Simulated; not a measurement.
Values are calculated unless marked as measured or tabulated.
Question: The mean radii <r> (bohr) of the occupied orbitals of an atom or ion are listed with their occupations. Level of theory: scalar-relativistic Kohn-Sham, PBE, spin-unpolarised, spherical densities, point nucleus (a radial shooting solver on a logarithmic mesh with Libxc functionals).

orbital  occ.      <r>
1s          2  0.01044
2s          2  0.04386
2p          6  0.04359
3s          2   0.1142
3p          6   0.1232
3d         10   0.1133
4s          2   0.2441
4p          6   0.2720
4d         10   0.2808
4f         14   0.2679
5s          2   0.4860
5p          6   0.5602
5d         10   0.6368
6s          2    1.019
6p          6    1.279
5f         14   0.7992
6d          4    1.805
7s          1    2.369

Name the element and its charge.

Answer: Z = 108, hassium, charge +3: Hs3+ in [Rn] 5f14 6d4 7s1. The 1s radius gives Z: for a bare nucleus <r> = (2 gamma + 1)/(2Z) with gamma = sqrt(1 - (Z/c)^2), 0.01033 bohr for Z = 108, and screening makes it slightly larger (0.01044 here). The occupations add up to 105, and the charge is Z minus that.

The run behind this took 0.24 s of wall time on one thread (processor not recorded).
